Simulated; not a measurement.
H2Al, SMILES `[AlH2-]` (charge -1, multiplicity 3).

Z-matrix (Å, degrees):
```
Al
H 1 1.6262
H 1 1.6265 2 117.73
```
Charge -1, spin multiplicity 3.

Question: Give the CASSCF energy, the corrected energy and the weight of the reference for frozen-core fic-MRCISD+Q@CASSCF(2e,2o)/aug-cc-pVTZ // B3LYP-D3(BJ)/def2-TZVPD.

Answer: 
- CASSCF energy = -243.0377 Ha
- corrected energy = -243.1439 Ha
- weight of the reference = 0.929
